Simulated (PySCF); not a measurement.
**Pm(CN)3 at several levels of theory**

Computed with PySCF 2.14.0 (density fitting, no spin-orbit coupling) at the geometry relaxed with PBE0:

```xyz
7
Pm(CN)3 (singlet in the valence; each metal's 4f electrons, 4 of them, lie in its core potential, out of spins and levels)
Pm    0.0000    0.0000    0.0000
C     2.4120    0.0000    0.0000
N     3.5789    0.0000    0.0000
C    -1.2060    2.0888    0.0000
N    -1.7894    3.0994    0.0000
C    -1.2060   -2.0888    0.0000
N    -1.7895   -3.0994    0.0000
```

```csv
level,basis,state,HOMO (eV),gap (eV),charge on Pm1 (e),population of f-type functions on Pm1 (polarisation alone where 4f lies in the core),dipole about the centre of mass (D),largest force component (eV/Å)
PBE0,"Pm lcecp-1-SVP with ECP50, C def2-SVP, N def2-SVP",singlet,-9.69,5.98,1.46,0.04,0.00,0.00
wB97X,the same,singlet,-12.22,10.57,1.50,0.05,0.00,0.55
PBE,the same,singlet,-7.99,3.59,1.25,0.04,0.00,1.62
```

In the lcecp rows the 4f levels are missing from HOMO and gap, and the state counts the valence alone.

Charges are Mulliken's, which hang on the basis. The relaxation used the grid (50, 194), these runs (75, 302) or, all-electron (x2c bases, spin-free X2C Hamiltonian), (99, 590).

Problem. What does PBE0 with Pm lcecp-1-TZVP with ECP50, C def2-TZVP, N def2-TZVP give here?

Solution. state singlet, HOMO (eV) -9.80, gap (eV) 6.00, charge on Pm1 (e) 1.83, population of f-type functions on Pm1 (polarisation alone where 4f lies in the core) 0.04, dipole about the centre of mass (D) 0.00, largest force component (eV/Å) 0.93. Time: 16 s on 2 threads of Arm Neoverse V2 (shared host), from free ions and atoms.

In the first row's basis the gap widens with exact exchange: 3.6 eV for PBE (none); 6.0 eV for PBE0 (a fixed share); 10.6 eV for wB97X (rising or full at long range).

A frequency check found unstable modes (1, the lowest at -29 cm⁻¹), so the relaxed geometry is a saddle point, or these are noise. An lcecp potential fixes the number of 4f electrons, so in runs with it no electron can move into or out of that shell.
